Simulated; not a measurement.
One group Y is varied and pulled off as a radical: drum (HSn)5(YSn)O6(HCO2)6. Isolated molecules, 0 K electronic values unless said otherwise. Each species was relaxed from one start; no search for lower structures was made at this level. In the def2 sets, heavy atoms carry core potentials. Strings in code marks are SMILES.

The dipole moment from two functionals at the same geometries (PBE-D3(BJ)/def2-SVP), both: PBE-D3(BJ)/def2-SVP and PBE0-D3(BJ)/def2-SVP.

```
species                                                                  PBE0-D3(BJ)/def2-SVP (D)
-----------------------------------------------------------------------  ------------------------
group removed as a radical (drum (HSn)5(Sn)O6(HCO2)6, radical)                               0.30
Y = ethyl (drum (HSn)5(ethylSn)O6(HCO2)6)                                                    1.27
Y = phenyl (drum (HSn)5(phenylSn)O6(HCO2)6)                                                  1.32
Y = 2,2,2-trifluoroethyl (drum (HSn)5(2,2,2-trifluoroethylSn)O6(HCO2)6)                      1.54
Y = methyl                                                                                   1.04
```

**Question.** What does PBE-D3(BJ)/def2-SVP give for each?

**Answer.** 
- group removed as a radical (drum (HSn)5(Sn)O6(HCO2)6, radical): 0.20
- Y = ethyl (drum (HSn)5(ethylSn)O6(HCO2)6): 1.34
- Y = phenyl (drum (HSn)5(phenylSn)O6(HCO2)6): 1.41
- Y = 2,2,2-trifluoroethyl (drum (HSn)5(2,2,2-trifluoroethylSn)O6(HCO2)6): 1.35
- Y = methyl: 1.09
Over these rows, drawn at random from the members with no instability flagged (it was tested for open shells, ions and some series alone), PBE minus PBE0-D3(BJ): mean -0.02 D, from -0.19 D to +0.09 D.
